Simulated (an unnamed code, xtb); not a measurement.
# CH5AlO2: 4 structures ranked

4 gas-phase structures of CH5AlO2, found in a search over its isomers (lower ones may exist). Each was relaxed with GFN2-xTB:

A. `[CH3][Al]([OH])[OH]`, a singlet
B. `C[O][AlH][OH]`, a singlet
C. `OC[O][AlH2]`, a singlet
D. `C1[O][AlH2-][OH+]1`, a singlet

Q: Which do you expect lowest at r2SCAN-D4/def2-SVP//GFN2-xTB, and how would the others follow?

A: Calculated order at r2SCAN-D4/def2-SVP//GFN2-xTB: A (0.0), B (21.7), D (52.1), C (59.3) kcal/mol.

Energies above the lowest of each column, in kcal/mol; the last columns are at r2SCAN-D4/def2-SVP geometries and were run for some of them only (a dash: not run or not comparable):

```json
{"structure": "A", "GFN2-xTB": "8.5", "HF/STO-3G": "13.3", "r2SCAN-D4/def2-SVP//GFN2-xTB": "0.0", "r2SCAN-D4/def2-SVP": "0.0", "CCSD(T)/def2-TZVP": "0.0"}
{"structure": "B", "GFN2-xTB": "0.0", "HF/STO-3G": "21.5", "r2SCAN-D4/def2-SVP//GFN2-xTB": "21.7", "r2SCAN-D4/def2-SVP": "21.6", "CCSD(T)/def2-TZVP": "23.7"}
{"structure": "D", "GFN2-xTB": "40.1", "HF/STO-3G": "0.0", "r2SCAN-D4/def2-SVP//GFN2-xTB": "52.1", "r2SCAN-D4/def2-SVP": "53.2", "CCSD(T)/def2-TZVP": "60.5"}
{"structure": "C", "GFN2-xTB": "38.6", "HF/STO-3G": "30.9", "r2SCAN-D4/def2-SVP//GFN2-xTB": "59.3", "r2SCAN-D4/def2-SVP": "–", "CCSD(T)/def2-TZVP": "–"}
```

CCSD(T)/def2-TZVP puts A lowest of those it was run on; GFN2-xTB picks B, HF/STO-3G picks D. Some further structures that were screened fall inside this span and aren't listed. Flexible structures stand in one conformer each, not always the lowest. Frequencies (r2SCAN-D4/def2-SVP) were run for A, B, D alone.

Over these structures GFN2-xTB departs from r2SCAN-D4/def2-SVP//GFN2-xTB by 10.0 kcal/mol on average once a common shift is removed. The r2SCAN-D4/def2-SVP//GFN2-xTB energy: about 1.4 s on a shared host (unnamed code, xtb 6.7.1).

Hardware for the timed runs behind this: 2 threads of Arm Neoverse V1. The machines were shared, and the unnamed code was a development build.
